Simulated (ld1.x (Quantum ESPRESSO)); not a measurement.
**Building the ultrasoft potential for praseodymium (Pr) (PW91, scalar-relativistic).**

praseodymium (Pr), ultrasoft, made with ld1.x (Quantum ESPRESSO) 7.5 (PW91, scalar-relativistic). Core [Kr] 4d10 5s2, reference 4f3 5p6 5d0 6s2 6p0. Waves: 6s (bound): rcut 3.15, rcutus 4.10 bohr; 6s channel at 0.3 Ry: rcut 3.15, rcutus 4.10 bohr; 5p (bound): rcut 2.30, rcutus 3.15 bohr; 6p (bound, empty): rcut 2.30, rcutus 3.15 bohr; 5d (bound, empty): rcut 2.90, rcutus 3.55 bohr; 5d channel at 1.05 Ry: rcut 2.90, rcutus 3.55 bohr; 4f (bound): rcut 1.80, rcutus 2.10 bohr; 4f channel at 2.4 Ry: rcut 1.80, rcutus 2.10 bohr. Local part: all-electron potential smoothed inside 2.25 bohr (lloc = -2). Core correction: Bessel-smoothed model core, default radius (core density twice the valence density). Augmentation charge: built from norm-conserving waves at rcut, not smoothed further.

Problem. Does this generation succeed?

Solution. No. ld1.x (Quantum ESPRESSO) 7.5 stopped with "chargeps: negative rho": the pseudo-density turned negative during the self-consistent test, most likely because a state had been found with a wrong node count and its wave set to zero before. Before that it printed "Warning: n=2, l=1 expected 0 nodes, found 1".

Cost: the calculation behind this lasted 0.83 s of wall time on one thread (processor not recorded).
